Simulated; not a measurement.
Species: Pa51+. Configuration: [Kr] 4d4 (the NIST ground configuration).

Calculated with a radial shooting solver on a logarithmic mesh with Libxc functionals: scalar-relativistic Kohn-Sham, SCAN, spin-polarised, spherical densities, finite nucleus; open shells are filled with parallel spins first (spin-orbit coupling, left out, can overturn this in heavy ions); meta-GGA in the generalised Kohn-Sham scheme; Fermi nuclear charge, rms radius 5.6995 fm.

Energy parts (hartree):
part                       energy
total                 -25306.8140
kinetic                29905.0019
electron-nucleus      -59883.1899
Hartree                 5028.1280
exchange-correlation    -356.7541

Orbitals (lengths in bohr, moments of r in powers of bohr):
orbital,occ.,eigenvalue (hartree),<r>
1s up,1,-4249.861,0.01388
1s down,1,-4249.846,0.01388
2s up,1,-871.3164,0.05821
2s down,1,-871.1333,0.05821
2p up,3,-742.8695,0.05408
2p down,3,-742.6877,0.05408
3s up,1,-289.0980,0.1486
3s down,1,-288.9802,0.1486
3p up,3,-252.9178,0.1520
3p down,3,-252.7782,0.1519
3d up,5,-221.7353,0.1378
3d down,5,-221.5230,0.1378
4s up,1,-132.8052,0.3006
4s down,1,-132.0490,0.3008
4p up,3,-119.5661,0.3145
4p down,3,-118.8313,0.3148
4d up,4,-107.0867,0.3126

The highest occupied level is 4d up at -2914.0 eV. For comparison, the ionisation energy in NIST's Atomic Spectra Database is 2968 eV (theoretical). In exact Kohn-Sham theory the highest level is minus the ionisation energy, but local and semilocal functionals leave it too shallow, through self-interaction and a potential that decays too fast; potentials with the right tail come closer. The spin density at the nucleus is -25.43 e/bohr^3 (1s -23.43, 2s -62.09, 3s 20.17, 4s 39.92).

Empty levels of this run are not shown, since the potential may be unsettled where no density lies.

The calculation behind this took 0.18 s of wall time on one thread (processor not recorded).
